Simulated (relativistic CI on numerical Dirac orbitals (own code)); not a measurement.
**Inner-shell lines of In27+**

Calculated at this level of theory: Dirac-Coulomb-Breit CI, orbitals from a KLI potential per configuration, model QED (radiative potential, 1s self-energy scaled to tabulated hydrogen-like ionisation energies), unscaled Slater integrals (own radial code, finite nucleus).

CI space (outside the closed core 1s2 2p6 3s2 3p6): 2s²3d⁴, 2s3d⁴4p. Levels of other configurations are missing.

The table holds the strongest lines. The upper levels have an inner-shell vacancy. Auger decay, open to those above the ionisation limit, is not computed, and radiative decays to configurations outside the model are missing too. Absolute energies can be off by a few tenths of a per cent, so close lines can change order. LS names give the leading component, which can be well under half, for lower levels too. Brackets number the levels in order of energy.

```csv
E (eV),Upper,Lower,A (s⁻¹),gA (s⁻¹)
4551.2,2s3d⁴4p ⁵F°5 [43],2s²3d⁴ ⁵D4 [5],9.42e+12,1.04e+14
4555.1,2s3d⁴4p ⁵I°6 [66],2s²3d⁴ ³H5 [10],7.11e+12,9.24e+13
4555.8,2s3d⁴4p ³I°7 [75],2s²3d⁴ ³H6 [12],1.01e+13,1.52e+14
4557.1,2s3d⁴4p ⁵G°6 [79],2s²3d⁴ ³H6 [12],5.96e+12,7.74e+13
4560.8,2s3d⁴4p ³H°6 [145],2s²3d⁴ ¹I6 [20],5.81e+12,7.55e+13
4561.1,2s3d⁴4p ³I°7 [147],2s²3d⁴ ¹I6 [20],7.38e+12,1.11e+14
4566.1,2s3d⁴4p ⁵P°3 [67],2s²3d⁴ ⁵D3 [4],1.06e+13,7.43e+13
4566.2,2s3d⁴4p ⁵F°4 [68],2s²3d⁴ ⁵D3 [4],8.65e+12,7.79e+13
4568.0,2s3d⁴4p ⁵F°5 [77],2s²3d⁴ ⁵D4 [5],8.58e+12,9.44e+13
4568.2,2s3d⁴4p ³I°5 [126],2s²3d⁴ ³H6 [12],6.66e+12,7.33e+13
4569.8,2s3d⁴4p ⁵D°4 [85],2s²3d⁴ ⁵D4 [5],9.78e+12,8.81e+13
4570.8,2s3d⁴4p ³H°5 [112],2s²3d⁴ ³H4 [7],1.11e+13,1.23e+14
4572.1,2s3d⁴4p ³G°5 [153],2s²3d⁴ ³H6 [12],8.56e+12,9.42e+13
4572.4,2s3d⁴4p ³H°5 [146],2s²3d⁴ ³H5 [10],1.14e+13,1.25e+14
4572.5,2s3d⁴4p ³H°4 [118],2s²3d⁴ ³H4 [7],1.35e+13,1.21e+14
4573.0,2s3d⁴4p ³H°6 [160],2s²3d⁴ ³H6 [12],6.12e+12,7.96e+13
4573.5,2s3d⁴4p ³H°6 [165],2s²3d⁴ ³H6 [12],7.76e+12,1.01e+14
4573.6,2s3d⁴4p ³F°4 [184],2s²3d⁴ ³G4 [13],9.46e+12,8.52e+13
4574.1,2s3d⁴4p ³I°7 [243],2s²3d⁴ ¹I6 [20],1.10e+13,1.66e+14
4574.4,2s3d⁴4p ³H°5 [187],2s²3d⁴ ³G4 [13],9.38e+12,1.03e+14
4574.5,2s3d⁴4p ³D°3 [328],2s²3d⁴ ³F4 [27],1.09e+13,7.60e+13
4575.2,2s3d⁴4p ³H°6 [254],2s²3d⁴ ¹I6 [20],1.46e+13,1.90e+14
4576.0,2s3d⁴4p ³F°4 [357],2s²3d⁴ ¹G4 [31],1.24e+13,1.11e+14
4576.1,2s3d⁴4p ³G°5 [182],2s²3d⁴ ³H6 [12],6.79e+12,7.47e+13
4576.9,2s3d⁴4p ³G°4 [350],2s²3d⁴ ³F3 [28],9.66e+12,8.69e+13
4577.2,2s3d⁴4p ⁵H°7 [189],2s²3d⁴ ³H6 [12],8.36e+12,1.25e+14
4577.3,2s3d⁴4p ¹H°5 [362],2s²3d⁴ ¹G4 [31],1.67e+13,1.84e+14
4578.8,2s3d⁴4p ³F°3 [388],2s²3d⁴ ¹D2 [33],1.41e+13,9.84e+13
4580.0,2s3d⁴4p ¹F°3 [368],2s²3d⁴ ¹G4 [31],1.40e+13,9.78e+13
4580.4,2s3d⁴4p ¹D°2 [390],2s²3d⁴ ¹D2 [33],2.18e+13,1.09e+14
4580.8,2s3d⁴4p ³G°5 [290],2s²3d⁴ ¹I6 [20],8.34e+12,9.17e+13
4581.5,2s3d⁴4p ³H°6 [289],2s²3d⁴ ³G5 [19],8.62e+12,1.12e+14
4582.1,2s3d⁴4p ³I°7 [296],2s²3d⁴ ¹I6 [20],1.26e+13,1.89e+14
4582.3,2s3d⁴4p ⁵F°5 [266],2s²3d⁴ ³F4 [15],8.00e+12,8.80e+13
4584.0,2s3d⁴4p ³G°5 [377],2s²3d⁴ ¹G4 [31],6.75e+12,7.43e+13
```

The run behind this took 0.98 s (wall time) on one thread (processor not recorded).
